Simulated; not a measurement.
Reactions of `[SiH3][SiH](S)[AsH2]`.

Gas-phase electronic energies from the program, PBE0-D4/def2-TZVP geometries. CCSD(T)/CBS adds triple-zeta CCSD(T) − MP2 to the extrapolated MP2 energy (def2 sets, frozen cores). This one scheme is used for every species. def2 core potentials past Kr. For As, Ga, In outer-core shells are correlated without core-valence functions, which leaves a few kJ/mol of doubt a bond. Scalar relativity is left out up to krypton. One conformer a species, not always the lowest.

```tsv
reaction	MP2/CBS(def2) (eV)	HF/CBS(def2) (eV)
`[SiH3][SiH](S)[AsH2]` + `BN[SiH2]CO` → `BN[SiH]([SiH3])S` + `OC[SiH2][AsH2]`	-0.02	-0.01
`[SiH3][SiH](S)[AsH2]` + `[NH2][InH2]` → `[AsH2][InH2]` + `N[SiH]([SiH3])S`	-0.65	-0.91
`[SiH3][SiH](S)[AsH2]` + `F[SiH3]` → `[SiH3][AsH2]` + `F[SiH]([SiH3])S`	0.09	-0.01
`[SiH3][SiH](S)[AsH2]` + CH₃OH → `CO[AsH2]` + `[SiH3][SiH2]S`	0.73	0.44
`[SiH3][SiH](S)[AsH2]` + `B[NH][GaH2]` → `[GaH2][AsH2]` + `BN[SiH]([SiH3])S`	-0.28	-0.41
`[SiH3][SiH](S)[AsH2]` + NH₃ → `N[AsH2]` + `[SiH3][SiH2]S`	0.95	0.61
`[SiH3][SiH](S)[AsH2]` + CH₃OH → `[SiH3][SiH2]S` + `OC[AsH2]`	0.86	0.71
```

Task: Give the CCSD(T)/CBS values in the same order. (Estimate.)

Result: The calculation gave: -0.03, -0.66, 0.04, 0.68, -0.31, 0.89, 0.80 eV.

Largest T1 diagnostic: 0.016, for `[NH2][InH2]`.

Wall-clock times of runs on species here (4 to 13 atoms): PBE0-D4/def2-TZVP relaxation (18 runs), 2.4 to 55 s each; PBE0-D4/def2-TZVP vibrational analysis (15 runs), 7.5 s to 2.7 min each. They ran on 2 to 4 threads of various AMD EPYC, Arm Neoverse and Intel Xeon processors (where recorded). Some hosts were shared with other jobs. The program was a development build.
